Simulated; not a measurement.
Te III, configuration [Kr] 4d10 5s2 5p1.75 6s0.25 (fractional occupations, a model configuration). Calculated with a radial shooting solver on a logarithmic mesh with Libxc functionals: Dirac Kohn-Sham, PBE, spin-unpolarised, spherical densities, point nucleus; open shells fill j = l - 1/2 first.

X-ray form factor f0, the Fourier transform of the density (f0(0) = 50):

sin(theta)/lambda (1/angstrom),f0 (electrons)
0.05,49.228
0.1,47.237
0.15,44.606
0.2,41.748
0.25,38.906
0.3,36.213
0.4,31.426
0.5,27.443
0.6,24.236
0.8,19.808
1,16.993
1.25,14.229
1.5,11.732
2,7.942

Time and hardware: the run behind this took 0.13 s of wall time on one thread (processor not recorded).
